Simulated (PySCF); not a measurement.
**Successive ionisation energies of bohrium**

Calculated with PySCF 2.14, two-component X2C-1e (Gaussian nucleus, no Breit or QED terms), each ion in its own even-tempered basis; GMP2 freezes the deep shells of the larger ions and drops the highest virtual spinors; eV.

```
    ion  configuration  GHF (spin-free)  GHF (screened spin-orbit)  GMP2 (screened spin-orbit)         NIST         kind
Bh(85+)       [Ar] 3d4          12396.5                    12625.1                     12626.1  12610 ± 220  theoretical
Bh(86+)       [Ar] 3d3          12615.7                    12842.3                     12843.2  12830 ± 240  theoretical
Bh(87+)       [Ar] 3d2          12836.2                    13080.4                     13080.5  13070 ± 250  theoretical
Bh(88+)       [Ar] 3d1          13044.3                    13300.6                     13300.5  13300 ± 300  theoretical
Bh(89+)           [Ar]          14478.9                    13923.7                     13925.1  13900 ± 300  theoretical
Bh(90+)   [Ne] 3s2 3p5          14668.4                    14113.3                     14114.8  14100 ± 300  theoretical
Bh(91+)   [Ne] 3s2 3p4          14858.9                    14320.1                     14321.0  14300 ± 300  theoretical
Bh(92+)   [Ne] 3s2 3p3          15112.9                    14511.9                     14512.9  14500 ± 400  theoretical
Bh(93+)   [Ne] 3s2 3p2          15305.5                    17046.0                     17047.9  17000 ± 400  theoretical
Bh(94+)   [Ne] 3s2 3p1          15499.6                    17289.2                     17288.8  17300 ± 400  theoretical
Bh(95+)       [Ne] 3s2          17788.9                    17781.1                     17785.4  17700 ± 400  theoretical
Bh(96+)       [Ne] 3s1          18015.1                    18007.2                     18008.2  18000 ± 400  theoretical
```
